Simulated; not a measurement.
Ligand exchange through a proton shuttle

Start structure (GeNH₉O, closed shell), relaxed at PBE0-D4/def2-TZVP:

| atom | x (Å) | y (Å) | z (Å) |
| --- | --- | --- | --- |
| Ge1 | -0.9977 | 0.4445 | -1.8132 |
| H2 | 0.3551 | -0.2609 | -1.6452 |
| H3 | -2.1472 | -0.5631 | -1.8240 |
| H4 | -1.1867 | 1.4969 | -0.7132 |
| H5 | -0.9717 | 1.1835 | -3.1689 |
| H6 | -0.1169 | -0.7035 | 1.2057 |
| O7 | -0.9833 | -1.0622 | 0.9267 |
| H8 | 1.9178 | 0.1135 | 0.4274 |
| N9 | 1.6544 | -0.0421 | 1.3935 |
| H10 | -1.6229 | -0.7034 | 1.5442 |
| H11 | 2.2929 | -0.7293 | 1.7750 |
| H12 | 1.8063 | 0.8261 | 1.8919 |

The step: GeH₄ + H₂O + NH₃ → GeH₄O ([OH][GeH3]) + NH₃ + H₂; bonds formed: Ge1–O7, H2–H8, H6–N9; bonds broken: Ge1–H2, H6–O7, H8–N9. Basis: def2-TZVPP and def2-QZVPP; cores frozen in the correlated methods. Filled d shells of the heavier atoms are correlated. The def2 sets are not built for correlating such inner shells, so the correlated values are less sure here. Extrapolation: Hartree–Fock as exp(−7.88 √X), correlation as X^−2.97. Energies below are by CCSD(T) at an estimated basis limit (MP2 extrapolated from triple and quadruple zeta, plus CCSD(T) − MP2 in triple zeta).

Q: What are the electronic barrier and the energy of the step, from the start structure to the end structure? (Judge from chemistry; the value comes from the calculation.)

A: The calculation gives: Barrier 194.2 kJ/mol; step energy 19.9 kJ/mol (uphill); reverse barrier, their difference, 174.3 kJ/mol. Barrier and step energy count from the start structure, the reverse barrier from the end structure.

The saddle point: One imaginary mode of 503i cm⁻¹.
| pair | start (Å) | saddle (Å) | end (Å) |
| --- | --- | --- | --- |
| Ge1–O7 | 3.13 | 1.93 | 1.80 |
| H2–H8 | 2.62 | 1.26 | 0.75 |
| H6–N9 | 1.90 | 1.08 | 1.01 |
| Ge1–H2 | 1.53 | 1.77 | 3.98 |
| H6–O7 | 0.98 | 1.51 | 2.17 |
| H8–N9 | 1.01 | 1.12 | 2.63 |

Zero-point energy (harmonic, PBE0-D4): ZPE is 238.8 kJ/mol at the start and 235.0 kJ/mol at the saddle, so the barrier goes from 194.2 to 190.4 kJ/mol.

No T1 diagnostic of these runs exceeds 0.012.

Labels in which every atom is bracketed show which atoms are joined, not bond orders.

For scale, one of the runs: CCSD(T)/def2-TZVPP, 236 basis functions, launched by `dft run in.yaml --threads 4 --pin off --events-out ev --progress --plain --max-ram 9574MiB`. Time: 2.6 min of wall clock on 4 CPU threads of an Arm Neoverse V1; the host was shared. Peak host memory: 4.5 GiB.
